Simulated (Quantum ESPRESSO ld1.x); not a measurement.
Q: The mean radii <r> (bohr) of the occupied orbitals of an atom or ion are listed with their occupations. Method: scalar-relativistic Kohn-Sham, PBE, spin-unpolarised, spherical densities, point nucleus; computed with ld1.x of Quantum ESPRESSO 7.5.

orbital  occ.      <r>
1s          2  0.01431
2s          2  0.06016
2p          6  0.05562
3s          2   0.1552
3p          6   0.1588
3d         10   0.1442
4s          2   0.3376
4p          6   0.3625
4d         10   0.3773
4f         14   0.3787
5s          2   0.7140
5p          6   0.8047
5d         10   0.9607
6s          2    1.599
6p          6    1.976
7s          2    4.339
6d          1    3.557

Name the element and its charge.

A: Z = 89, actinium, charge 0: Ac in [Rn] 6d1 7s2. The 1s radius gives Z: for a bare nucleus <r> = (2 gamma + 1)/(2Z) with gamma = sqrt(1 - (Z/c)^2), 0.01416 bohr for Z = 89, and screening makes it slightly larger (0.01431 here). The occupations add up to 89, and the charge is Z minus that.

The run behind this needed 0.78 s on one thread (processor not recorded).
